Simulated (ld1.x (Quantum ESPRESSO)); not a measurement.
# Building the TM potential for Tm (PW91, scalar-relativistic).

Input for ld1.x (Quantum ESPRESSO) 7.5:

```
&input
   title='Tm', zed=69., rel=1, dft='PW91', iswitch=3,
   config='[Xe] 4f13 5d1 6s1 6p0',
   nld=4, rlderiv=2.55, eminld=-6.0, emaxld=5.0, deld=0.02
 /
 &inputp
   pseudotype=2, tm=.true., lloc=2,
   nlcc=.true., new_core_ps=.true., rcore=0.70,
   file_pseudopw='Tm.UPF', file_wfcaegen='ae.wfc', file_wfcncgen='nc.wfc', file_beta='beta', file_chi='chi'
 /
4
5S  1  0   2.00   0.00  2.10  2.10  0.0
5P  2  1   6.00   0.00  1.75  1.75  0.0
4F  4  3  13.00   0.00  1.35  1.35  0.0
5D  3  2   1.00   0.00  2.35  2.35  0.0
 &test
   configts(1)='4f13 5s2 5p6 5d1 6s1 6p0'
 /
```

Command:

```bash
ld1.x < Tm.in > Tm.out
```

Output (shortened: banner, matrices, multipoles, cross overlaps and the repeated all-electron block are left out):

```
Program LD1 v.7.5
     --------------------------- All-electron run ----------------------------

     Tm
     scalar relativistic calculation

     atomic number is 69.00
     dft =PW91   lsd =0 sic =0 latt =0  beta=0.20 tr2=1.0E-14
     Exchange-correlation= PW91
                           (   1   4   2   2   0   0   0)
     mesh =1269 r(mesh) = 101.07810 a.u. xmin = -7.00 dx = 0.01250
     1 Ry =  13.60569312 eV, c = 137.03599908

     n l     nl                  e(Ry)          e(Ha)          e(eV)
     1 0     1S 1( 2.00)     -4358.2438     -2179.1219    -59296.9278
     2 0     2S 1( 2.00)      -735.2835      -367.6418    -10004.0423
     2 1     2P 1( 6.00)      -649.1784      -324.5892     -8832.5219
     3 0     3S 1( 2.00)      -165.2305       -82.6153     -2248.0759
     3 1     3P 1( 6.00)      -139.1620       -69.5810     -1893.3956
     4 0     4S 1( 2.00)       -32.5259       -16.2629      -442.5374
     4 1     4P 1( 6.00)       -23.9608       -11.9804      -326.0033
     3 2     3D 1(10.00)      -106.9898       -53.4949     -1455.6703
     5 0     5S 1( 2.00)        -3.8960        -1.9480       -53.0082
     5 1     5P 1( 6.00)        -1.9536        -0.9768       -26.5804
     4 2     4D 1(10.00)       -12.5912        -6.2956      -171.3123
     4 3     4F 1(13.00)        -0.2054        -0.1027        -2.7941
     5 2     5D 1( 1.00)        -0.0578        -0.0289        -0.7859
     6 0     6S 1( 1.00)        -0.2869        -0.1434        -3.9028
     6 1     6P 1( 0.00)        -0.0914        -0.0457        -1.2434

     final scf error:  8.4E-15 reached in  44 iterations

     Etot =  -27137.654832 Ry,  -13568.827416 Ha, -369226.603722 eV

     Ekin =   29500.728542 Ry,   14750.364271 Ha,  401377.859450 eV
     Encl =  -66703.821583 Ry,  -33351.910791 Ha, -907551.726587 eV
     Eh   =   10638.706675 Ry,    5319.353338 Ha,  144746.978251 eV
     Exc  =    -573.268467 Ry,    -286.634233 Ha,   -7799.714836 eV

     normalization and overlap integrals

     s(1S/1S) =  1.000000  <r> =   0.0200  <r2> =    0.0005  r(max) =   0.0126
     s(2S/2S) =  1.000000  <r> =   0.0849  <r2> =    0.0085  r(max) =   0.0718
     s(2P/2P) =  1.000000  <r> =   0.0754  <r2> =    0.0069  r(max) =   0.0588
     s(3S/3S) =  1.000000  <r> =   0.2210  <r2> =    0.0558  r(max) =   0.2026
     s(3P/3P) =  1.000000  <r> =   0.2203  <r2> =    0.0562  r(max) =   0.2001
     s(4S/4S) =  1.000000  <r> =   0.4978  <r2> =    0.2798  r(max) =   0.4623
     s(4P/4P) =  1.000000  <r> =   0.5284  <r2> =    0.3177  r(max) =   0.4860
     s(3D/3D) =  1.000000  <r> =   0.1998  <r2> =    0.0469  r(max) =   0.1638
     s(5S/5S) =  1.000000  <r> =   1.2312  <r2> =    1.7101  r(max) =   1.0952
     s(5P/5P) =  1.000000  <r> =   1.4775  <r2> =    2.4970  r(max) =   1.2566
     s(4D/4D) =  1.000000  <r> =   0.5715  <r2> =    0.3794  r(max) =   0.4983
     s(4F/4F) =  1.000001  <r> =   0.8136  <r2> =    0.9407  r(max) =   0.4983
     s(5D/5D) =  1.000000  <r> =   4.1847  <r2> =   24.1407  r(max) =   2.1780
     s(6S/6S) =  1.000000  <r> =   4.0173  <r2> =   18.5048  r(max) =   3.3314
     s(6P/6P) =  1.000000  <r> =   6.1948  <r2> =   45.1300  r(max) =   4.8472

     ------------------------ End of All-electron run ------------------------

     --------------------- Generating NC pseudopotential ---------------------

      Generating local pot.: lloc=2, matching radius rcloc =   2.3500

      Computing core charge for nlcc:

       r > 0.71 : true rho core
      Core charge pseudized with two Bessel functions
      Integrated core pseudo-charge :  28.04

      Wfc   5S  rcut= 2.098  Using Troullier-Martins method

      Wfc   5P  rcut= 1.761  Using Troullier-Martins method

      Wfc   4F  rcut= 1.338  Using Troullier-Martins method

     ------------------- End of pseudopotential generation -------------------

     Computing logarithmic derivative in   2.54636
     Computing logarithmic derivative in   2.54636
     Computing the partial wave expansion
     R is outside the sphere for l=    0 j= 0.00
     R is outside the sphere for l=    1 j= 0.00
       no projector for channel:   2
     R is outside the sphere for l=    3 j= 0.00

     ---------------------- Testing the pseudopotential ----------------------

     Tm
     scalar relativistic calculation

     atomic number is 69.00   valence charge is 23.00
     dft =PW91   lsd =0 sic =0 latt =0  beta=0.20 tr2=1.0E-14
     mesh =1269 r(mesh) = 101.07810 xmin = -7.00 dx = 0.01250

     n l     nl             e AE (Ry)        e PS (Ry)    De AE-PS (Ry)
     4 3     4F   1(13.00)       -0.20537       -0.20537        0.00000
     1 0     5S   1( 2.00)       -3.89603       -3.89603       -0.00000
     2 1     5P   1( 6.00)       -1.95362       -1.95363        0.00001
     3 2     5D   1( 1.00)       -0.05776       -0.05776        0.00000
     2 0     6S   1( 1.00)       -0.28685       -0.27192       -0.01493  !
     3 1     6P   1( 0.00)       -0.09139       -0.09864        0.00725  !

     eps = 4.9E-15  iter = 20

     Etot =  -27137.654832 Ry,  -13568.827416 Ha, -369226.603722 eV
     Etotps =  -536.731341 Ry,    -268.365670 Ha,   -7302.601912 eV

     Ekin =     440.299841 Ry,     220.149920 Ha,    5990.584515 eV
     Encl =    -881.249360 Ry,    -440.624680 Ha,  -11990.008359 eV
     Ehrt =     407.612667 Ry,     203.806333 Ha,    5545.852858 eV
     Ecxc =    -170.995506 Ry,     -85.497753 Ha,   -2326.512385 eV
     (Ecc =    -113.627977 Ry,     -56.813989 Ha,   -1545.987392 eV)
     Epseu=    -332.398982 Ry,    -166.199491 Ha,   -4522.518541 eV

     ---------------------- End of pseudopotential test ----------------------
```

ld1.x takes every shell without a wave as core, so the model core holds the 6s electrons as well and exchange and correlation see them twice. This cancels in the reference configuration, but the file is broken for other ones, and its errors say nothing about a proper core correction.

Generation and configuration tests took about 3 s on one core of a shared server CPU.
